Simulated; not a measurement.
Ideal-gas functions of H4O2SiSn, SMILES `[OH][Sn][O][SiH3]` at 500 K and 1 bar, from a frequency run at PBE0-D4/def2-TZVP.

Molar mass 182.83 g/mol, point group Cs (symmetry number 1), electronic degeneracy 1, moments of inertia 71.216, 326.411, 391.715 u Å². Harmonic wavenumbers (cm⁻¹, unscaled): 65, 83, 94, 204, 420, 434, 604, 707, 723, 765, 952, 956, 984, 996, 2159, 2213, 2216, 3851.

Use S(trans) = R[1.5 ln M + 2.5 ln T − 1.1517]; rotational temperatures θ = 24.2544 K / I; S(rot) = R[ln(√π/σ · √(T³/θAθBθC)) + 1.5]; for each mode x = 1.438777 ν̃/T, S = R[x/(eˣ − 1) − ln(1 − e⁻ˣ)] and H = RT x/(eˣ − 1); 1 cm⁻¹ = 0.0119627 kJ/mol; R = 8.31446 J/(mol·K).

Question: By hand: the entropy, in J/(mol·K).

Answer: Translation 184.6. Rotation: θ = 0.3406, 0.0743, 0.0619 K, giving 121.6. Vibration, mode by mode: 22.27, 20.24, 19.21, 12.86, 7.23, 6.99, 4.69, 3.71, 3.58, 3.25, 2.13, 2.11, 1.98, 1.93, 0.12, 0.11, 0.10, 0.00, in all 112.5. Electronic 0.0. Sum 418.7 J/(mol·K).

Question: By hand: H − E and G − E in kJ/mol, counted from the electronic energy.

Answer: Zero-point energy ½ × 18426 × 0.0119627 = 110.2; thermal vibration 26.7; translation, rotation and pV give 4 RT = 16.6. H − E = 153.5 kJ/mol, and G − E = 153.5 − 500 × 418.7/1000 = -55.8 kJ/mol.

Vibration gives 27 % of the entropy, 61.7 J/(mol·K) of it from the modes under 150 cm⁻¹: soft modes count most, and the harmonic formula is weakest for them. The sum counts one conformer and one mirror image; others add a mixing term.

Wall times of runs on this molecule (8 atoms): PBE0-D4/def2-TZVP relaxation, 18 s; PBE0-D4/def2-TZVP vibrational analysis, 72 s. They ran on 4 threads of Arm Neoverse V2. The hosts were shared with other jobs. The program was a development build.
